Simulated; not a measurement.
All-electron atom: neutral scandium in [Ar] 3d1 4s2. Calculated with a radial shooting solver on a logarithmic mesh with Libxc functionals: non-relativistic Kohn-Sham, XLYP, spin-unpolarised, spherical densities, point nucleus.

X-ray form factor f0, the Fourier transform of the density (f0(0) = 21):

sin(theta)/lambda (1/angstrom),f0 (electrons)
0.05,20.162
0.1,18.391
0.15,16.635
0.2,15.094
0.25,13.694
0.3,12.402
0.4,10.228
0.5,8.689
0.6,7.672
0.8,6.431
1,5.467
1.25,4.315
1.5,3.326
2,2.076

Run time: the calculation behind this took 0.07 s of wall time on one thread of Arm Neoverse V2. The host was shared, so the time is rough.
